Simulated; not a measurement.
Reactions of `[CH3][Ge]([OH])([OH])[OH]`.

Gas-phase electronic energies from the program, PBE0-D4/def2-TZVP geometries. CBS: MP2 limit from def2 TZ/QZ plus the TZ coupled-cluster correction, frozen cores. This one scheme is used for every species. Open shells (•) are unrestricted, without spin–orbit coupling. Elements past krypton have def2 core potentials. For Ge, Sn outer-core shells are correlated without core-valence functions, which leaves a few kJ/mol of doubt a bond. Scalar relativity is left out up to krypton. One conformer a species, not always the lowest.

(1) Order these by ΔE at CCSD(T)/CBS, lowest first. (Estimate.)
A. `[CH3][Ge]([OH])([OH])[OH]` → `[CH3][Ge]([OH])[OH]`• + `[OH]`•
B. `[CH3][Ge]([OH])([OH])[OH]` + `[AlH2][BH][GeH3]` → `[CH3][Ge]([OH])([OH])[GeH3]` + `O[BH][AlH2]`
C. `[CH3][Ge]([OH])([OH])[OH]` + HCl → `[OH][Ge]([OH])([OH])[Cl]` + CH₄
D. `[CH3][Ge]([OH])([OH])[OH]` + `C[O][Sn][F]` → `C[O][Ge]([CH3])([OH])[OH]` + `[OH][Sn][F]`
E. `[CH3][Ge]([OH])([OH])[OH]` + `CC(Cl)CF` → `[CH3][Ge]([OH])([OH])[Cl]` + `CC(O)CF`

Largest T1 diagnostic: 0.018, for `[OH][Sn][F]`.

## Answers

(1) B (-96.6 kJ/mol), C (-73.4 kJ/mol), E (-19.8 kJ/mol), D (+10.8 kJ/mol), A (+484.3 kJ/mol).

Wall times of runs on species here: PBE0-D4/def2-TZVP vibrational analysis (12 runs), 1.5 s to 3.9 min each. They ran on 2 to 4 threads of various AMD EPYC and Arm Neoverse processors (where recorded). Some shared hosts; development build.
